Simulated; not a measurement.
Reactions of CH$_{6}$ClFO$_{2}$Si$_{2}$ (`O[SiH](F)C[SiH](O)Cl`).

Program: an electronic-structure code. Geometries: PBE0-D4/def2-TZVP. ΔE: electronic, gas phase. CBS: MP2 limit from def2 TZ/QZ plus the TZ coupled-cluster correction, frozen cores. This one scheme is used for every species. DFT in def2-TZVPP. B3LYP here is the variant with VWN-RPA as its local correlation; programs differ in this. For Br outer-core shells are correlated without core-valence functions, which leaves a few kJ/mol of doubt a bond. Scalar relativity is left out up to krypton. Each species was taken in one conformer, which may not be the lowest.

| reaction | B3LYP-D4 (kJ/mol) | PBE0-D4 (kJ/mol) | r2SCAN-D4 (kJ/mol) | CCSD(T)/CBS(def2) (kJ/mol) |
| --- | --- | --- | --- | --- |
| `O[Si@H](Cl)C[Si@@H](O)F` + HCl → `O[Si@H](Cl)C[Si@H](O)Cl` + H–F | 47 | 38 | 47 | 44 |
| `O[Si@H](Cl)C[Si@@H](O)F` + `O[SiH2]F` → `O[SiH2][SiH](O)F` + `O[SiH](Cl)CF` | 305 | 301 | 313 | 323 |
| `O[Si@H](Cl)C[Si@@H](O)F` → `O[SiH](Cl)CF` + `O[SiH]` | 468 | 485 | 499 | 488 |
| `O[Si@H](Cl)C[Si@@H](O)F` + H₂ → `O[SiH2]C[SiH](O)Cl` + H–F | 136 | 127 | 142 | 133 |
| `O[Si@H](Cl)C[Si@@H](O)F` + `O[Si@H](Cl)[Si@@H](O)F` → `O[Si@@H](Cl)[Si@@H](O)Cl` + `O[Si@H](F)C[Si@H](O)F` | -12 | -12 | -11 | -12 |
| `O[Si@H](Cl)C[Si@@H](O)F` + `ClC(Cl)(Br)Br` → `O[Si@H](Cl)C[Si@H](O)Cl` + `FC(Cl)(Br)Br` | 29 | 22 | 21 | 41 |
| `O[Si@H](Cl)C[Si@@H](O)F` + `[CH3][Al]([OH])[SiH3]` → `O[SiH2]C[SiH](O)Cl` + `[CH3][Al]([OH])[SiH2]F` | 37 | 41 | 43 | 39 |
| `O[Si@H](Cl)C[Si@@H](O)F` + H₂O → `O[SiH](O)C[SiH](O)Cl` + H–F | 29 | 26 | 30 | 29 |
| `O[Si@H](Cl)C[Si@@H](O)F` + H₂ → `O[SiH2]C[SiH](O)F` + HCl | 89 | 89 | 96 | 90 |
| `O[Si@H](Cl)C[Si@@H](O)F` + H₂O → `O[SiH](O)C[SiH](O)F` + HCl | -16 | -10 | -16 | -13 |

Largest T1 diagnostic: 0.016, for `O[SiH]`.

Wall-clock times of runs on species here (2 to 14 atoms): PBE0-D4/def2-TZVPP single point (21 runs), 0.05 to 9.5 s each on 2 to 4 threads, plus one NVIDIA H100 GPU for 8 of the runs; PBE0-D4/def2-TZVP vibrational analysis (12 runs), 0.15 s to 3.6 min each on 2 to 4 threads. They ran on various AMD EPYC, Arm Neoverse and Intel Xeon processors (where recorded). Some hosts and some GPUs were shared, and the program was a development build.
